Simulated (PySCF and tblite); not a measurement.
Results of a calculation; reference values are marked as such.
System: C7H6S, numbered as in [S:1]=[CH:2][c:3]1[cH:4][cH:5][cH:6][cH:7][cH:8]1.

Motion: rotation about the C3–C2 bond (torsion C4–C3–C2–S1 from 0° to 180°, rising). GFN2-xTB gives an electronic barrier of 7.3 kcal/mol.

**Question.** What does PBE0/pcSseg-1 + D3(BJ) give on GFN2-xTB geometries?

**Answer.** A barrier of 9.1 kcal/mol, 1.8 above the tight-binding barrier (from unrounded values) and, with GFN2-xTB thermal terms, ΔG‡(298 K) = 8.9 kcal/mol and k = 3.5×10⁶ s⁻¹ (2 equivalent paths).

Programs: tblite and PySCF.

Cost: the run behind this (14 atoms in its input) took 80 s of wall time on one thread of Intel Xeon Platinum 8259CL, with a peak memory of 0.87 GiB. The host was shared with other jobs.
